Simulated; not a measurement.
Am85+, configuration [He] 2s1 2p6 3p1 (not the ground configuration). Calculated with a radial shooting solver on a logarithmic mesh with Libxc functionals: Dirac Kohn-Sham, PBEsol, spin-unpolarised, spherical densities, finite nucleus; open shells fill j = l - 1/2 first; Fermi nuclear charge, rms radius 5.9048 fm.

Spin-orbit splittings of the eigenvalues, e(l+1/2) - e(l-1/2), with zeta = 2 splitting/(2l+1) and mean radii in bohr:

| shell | occ. | splitting (eV) | zeta (eV) | <r> j=l-1/2 | <r> j=l+1/2 |
|---|---|---|---|---|---|
| 2p | 6 | 4674 | 3116 | 0.04254 | 0.05274 |
| 3p | 1 | 1317 | 878.1 | 0.1194 | 0.1345 |

The run behind this took 0.04 s on one thread (processor not recorded).
